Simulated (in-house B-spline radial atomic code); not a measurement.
Atomic self-consistent-field run: Bh IX (Bh8+) (with a hole in an inner shell). Method: Dirac-Hartree-Fock, average of the jj configuration, Fermi nucleus of rms radius 5.97332 fm. Calculated with a B-spline radial code for spherical atoms.

In the input, a minus or plus after the letter marks the j = l - 1/2 or j = l + 1/2 subshell.

Command:
```bash
python run_scf.py task.json out
```
Settings (nuclear radius in fm, mass in u):
```
Z                107
configuration    1s2 2s2 2p6 3s2 3p6 3d10 4s2 4p6 4d-3 4d+6 4f14 5s2 5p6 5d10 5f14 6s2 6p6
hamiltonian      dirac
method           hf
spin_polarised   False
nucleus          fermi
rms_radius       5.97332
atomic_mass      270.13337
speed_of_light   137.035999084
```

Output (hartree, bohr):
```
 radial grid: 67 intervals, B-splines of order 8, outer radius 22.069 bohr

 iter        energy (Eh)    residual
    1      -41654.629694    3.34e+00
    2      -41689.054980    1.07e+00
    3      -41704.543351    2.71e-01
    4      -41705.425269    9.03e-02
    5      -41705.500758    2.46e-02
    6      -41705.509262    1.13e-02
    7      -41705.510948    4.49e-04
    8      -41705.510954    1.78e-04
    9      -41705.510954    4.07e-06
   10      -41705.510954    4.44e-07

 total energy                    -41705.51095
 kinetic                           56708.5071
 electron-nucleus                -112449.7284
 electron-electron                 14035.7103

 first-order corrections (not in the total)
   Gaunt                            73.9500
   retardation                      -7.5904
   frequency dependence             -2.0765
   self-energy                      68.2551
   Uehling                         -22.2122
   Wichmann-Kroll                    1.3637
   recoil                            0.0434

 orbital      occ     eigenvalue          <r>       <r^2>       <1/r>       r_max    small
 1s1/2      2.000     -6262.0811     0.010697 0.000165155     166.111    0.005949  1.83e-01
 2s1/2      2.000     -1257.2741    0.0439262  0.00236482     43.7536     0.03778  4.47e-02
 2p1/2      2.000     -1219.3730     0.034599  0.00155896     43.9853     0.02544  4.51e-02
 2p3/2      4.000      -910.8161    0.0470686  0.00270663     27.2071     0.03653  3.52e-02
 3s1/2      2.000      -339.9915     0.115612   0.0154838     15.5237       0.108  1.57e-02
 3p1/2      2.000      -322.3240     0.107485   0.0136522     15.4836     0.09882  1.57e-02
 3p3/2      4.000      -247.8956     0.129619   0.0195949     11.0347      0.1203  1.28e-02
 3d3/2      4.000      -220.8302     0.111035   0.0144915     10.9052      0.0915  1.26e-02
 3d5/2      6.000      -207.5595     0.117092   0.0159835     10.1854     0.09686  1.20e-02
 4s1/2      2.000       -99.8389      0.24814   0.0697048      6.6322       0.239  6.00e-03
 4p1/2      2.000       -91.2093     0.244243   0.0681168     6.53791      0.2338  5.92e-03
 4p3/2      4.000       -70.3178     0.284144   0.0918143     5.05463      0.2729  4.87e-03
 4d3/2      3.000       -57.2288     0.277503   0.0888782     4.86586      0.2596  4.60e-03
 4d5/2      6.000       -53.6629     0.287311   0.0948727     4.62073      0.2697  4.39e-03
 4f5/2      6.000       -36.3454     0.267121   0.0823942     4.39334       0.222  4.02e-03
 4f7/2      8.000       -35.4756     0.272304   0.0854435     4.29551      0.2266  3.92e-03
 5s1/2      2.000       -28.4818     0.497383    0.276728     3.02701      0.4796  2.16e-03
 5p1/2      2.000       -24.7372      0.50856    0.290619     2.91737      0.4862  2.06e-03
 5p3/2      4.000       -18.9284     0.587486    0.387362     2.35796      0.5598  1.65e-03
 5d3/2      4.000       -13.3839     0.628224    0.448247     2.16395      0.5845  1.45e-03
 5d5/2      6.000       -12.5367     0.653958    0.484432     2.04261      0.6054  1.32e-03
 5f5/2      6.000        -6.0181     0.776926    0.700964     1.66533      0.6645  9.23e-04
 5f7/2      8.000        -5.8530     0.793989    0.732079     1.62487      0.6773  8.87e-04
 6s1/2      2.000        -8.1212      1.03194     1.18501     1.33971      0.9696  6.21e-04
 6p1/2      2.000        -6.7148      1.09683     1.34214     1.24918       1.021  5.56e-04
 6p3/2      4.000        -5.4419      1.28489     1.83528     1.01694       1.195  4.08e-04
```

Cost of the run: 1.4 s on 1 thread of Arm Neoverse V1, with other jobs on the host.

For the Dirac Hamiltonian the kinetic term is c α·p + (β - 1)c².
